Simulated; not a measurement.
A set of 12 reactions (ligand exchange), with CCSD(T)/CBS values in kJ/mol:

```tsv
reaction	ΔE
`C[CH2][Sn][CH3]` + HBr → `[CH3][Sn][Br]` + `CC`	-192.8
`C[SiH2]N[SiH2]Cl` + `CN[SiH3]` → `CN([SiH3])[SiH2]Cl` + `C[SiH2]N`	1.6
`C[SiH2]Cl` + `[SiH3]S` → `[SiH3]S[SiH2]Cl` + CH₄	-69.1
`S=C=[N][GeH3]` + `OCBCl` → `ClBC[O][GeH3]` + `N=C=S`	37.3
`FC([SiH3])[SiH2]S` + `[OH][Al]([OH])[SH]` → `[OH][Al]([SH])[O][SiH3]` + `FC[SiH2]S`	-122.3
`NBO[SiH2]Cl` + `N[Si](O)(O)F` → `O[Si](O)(F)N[SiH2]Cl` + `NBO`	35.0
`FBBF` + H–F → `FBF` + `BF`	-197.7
`O[SiH2][SiH](F)Cl` + `C[SiH](S)Cl` → `C[Si@@H](Cl)S[Si@@H](F)Cl` + `O[SiH3]`	-84.6
`C[CH2][Sn][CH3]` + NH₃ → `[CH3][Sn][NH2]` + `CC`	-84.1
`[OH][GeH]([OH])[SiH3]` + `N=C(N)O` → `N=C(N)O[SiH3]` + `[OH][GeH2][OH]`	-69.8
`CO[SiH](F)[SiH3]` + CH₃SH → `CS[SiH](F)[SiH3]` + CH₃OH	41.5
`C[SiH](F)B[SiH3]` + CH₃NH₂ → `CNB[SiH3]` + `C[SiH2]F`	-180.2
```

Gas-phase electronic energies from the program, PBE0-D4/def2-TZVP geometries. CBS: MP2 limit from def2 TZ/QZ plus the TZ coupled-cluster correction, frozen cores. This one scheme is used for every species. Functionals use def2-TZVPP. B3LYP here is the variant with VWN-RPA as its local correlation; programs differ in this. def2 core potentials past Kr. For Br, Ge, Sn outer-core shells are correlated without core-valence functions, which leaves a few kJ/mol of doubt a bond. Scalar relativity is left out up to krypton. One conformer a species, not always the lowest.

(1) Give the mean, mean absolute and largest difference (level minus CCSD(T)/CBS, kJ/mol) for: PBE-D4, PBE0-D4, ωB97X-V, B2PLYP, r2SCAN, PBE0, B3LYP, SCS-MP2/def2-TZVPP, CCSD/def2-TZVPP, CCSD(T)/def2-TZVPP, SCS-MP2/def2-QZVPP, HF/CBS(def2), MP2/CBS(def2), CCSD/CBS(def2). (Estimate.)

The largest T1 diagnostic in the set is 0.019, for `N=C=S` (customary mark 0.02).

CCSD(T)/CBS is a level of theory with its own doubt, and the functionals carry their triple-zeta basis error, so these figures describe this set and don't rank the functionals.

## Answers

(1) The program gave:
```tsv
level	mean	mean absolute	largest
PBE-D4	2.7	8.4	23.4
PBE0-D4	1.7	5.3	15.7
ωB97X-V	0.2	2.6	-4.9
B2PLYP	-2.0	5.6	-10.3
r2SCAN	-1.7	4.5	-10.4
PBE0	2.3	6.0	16.3
B3LYP	-0.3	7.8	-15.6
SCS-MP2/def2-TZVPP	-2.7	5.0	-10.6
CCSD/def2-TZVPP	1.1	3.7	8.1
CCSD(T)/def2-TZVPP	0.7	2.7	9.0
SCS-MP2/def2-QZVPP	-3.0	4.6	-10.6
HF/CBS(def2)	-4.0	16.1	-35.3
MP2/CBS(def2)	-3.8	4.4	-12.1
CCSD/CBS(def2)	0.4	2.4	-4.7
```

Wall-clock times of runs on species here (2 to 13 atoms): PBE-D4/def2-TZVPP single point (46 runs), 0.2 to 5.5 s each on 2 to 4 threads, plus one NVIDIA H100 GPU for 2 of the runs; wB97X-V/def2-TZVPP single point (46 runs), 0.4 to 13 s each on 2 to 4 threads, plus one NVIDIA H100 GPU for 2 of the runs; PBE0-D4/def2-TZVP relaxation (46 runs), 0.76 to 68 s each on 2 to 4 threads, plus one NVIDIA H100 GPU for 2 of the runs; PBE0-D4/def2-TZVP vibrational analysis (38 runs), 1.2 s to 4.1 min each on 2 to 4 threads. They ran on various AMD EPYC, Arm Neoverse and Intel Xeon processors (where recorded). Some hosts and some GPUs were shared, so the times are rough. The program was a development build.
